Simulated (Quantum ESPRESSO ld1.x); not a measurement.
Values are calculated unless marked as measured or tabulated.
Lr3+, configuration [Rn] 5f14 (the NIST ground configuration). Level of theory: Dirac Kohn-Sham, revPBE, spin-unpolarised, spherical densities, point nucleus (ld1.x of Quantum ESPRESSO 7.5).

Spin-orbit splittings of the eigenvalues, e(l+1/2) - e(l-1/2), with zeta = 2 splitting/(2l+1) and mean radii in bohr:

| shell | occ. | splitting (eV) | zeta (eV) | <r> j=l-1/2 | <r> j=l+1/2 |
|---|---|---|---|---|---|
| 2p | 6 | 6846 | 4564 | 0.03730 | 0.04918 |
| 3p | 6 | 1624 | 1083 | 0.1149 | 0.1361 |
| 3d | 10 | ? | ? | 0.1165 | 0.1225 |
| 4p | 6 | 446.7 | 297.8 | 0.2619 | 0.3018 |
| 4d | 10 | 77.58 | 31.03 | 0.2947 | 0.3059 |
| 4f | 14 | 21.93 | 6.265 | 0.2873 | 0.2926 |
| 5p | 6 | 118.5 | 79.02 | 0.5500 | 0.6331 |
| 5d | 10 | 17.29 | 6.914 | 0.6870 | 0.7149 |
| 5f | 14 | 2.666 | 0.7617 | 0.9690 | 1.001 |
| 6p | 6 | 18.79 | 12.53 | 1.295 | 1.558 |

Estimate the 3d splitting.

Answer. 303.4 eV (zeta = 121.4 eV).

The run behind this took 1.7 s (wall time) on one thread (processor not recorded).
